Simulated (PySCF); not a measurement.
How the electrostatic solvation energy scales with the dielectric constant

System: CH₆AlClOSi, singlet, at a GFN2-xTB geometry (such geometries of metal compounds can be far from the true shape). Level: PBE/6-31G in PySCF. Sums are taken with unrounded values, so a last digit can differ.

IEF-PCM at a fixed geometry gives E(solvent) - E(gas) = -4.39 kcal/mol in acetonitrile (ε = 35.688). Other solvents: dichloromethane (ε = 8.93), tetrahydrofuran (ε = 7.4257).

**Question.** Estimate the other solvents by scaling with f(ε) = (ε - 1)/(2ε + 1) (Onsager, for a dipole).

**Answer.** f = 0.4793 for acetonitrile; each estimate is -4.39 × f(ε)/0.4793.
| solvent | f(ε) | estimate (kcal/mol) | IEF-PCM run (kcal/mol) |
|---|---|---|---|
| dichloromethane | 0.4205 | -3.85 | -3.78 |
| tetrahydrofuran | 0.4054 | -3.71 | -3.63 |
The scaling leaves out higher multipoles, the cavity's shape and the solute's polarisation. Cavity and dispersion terms are in neither column.
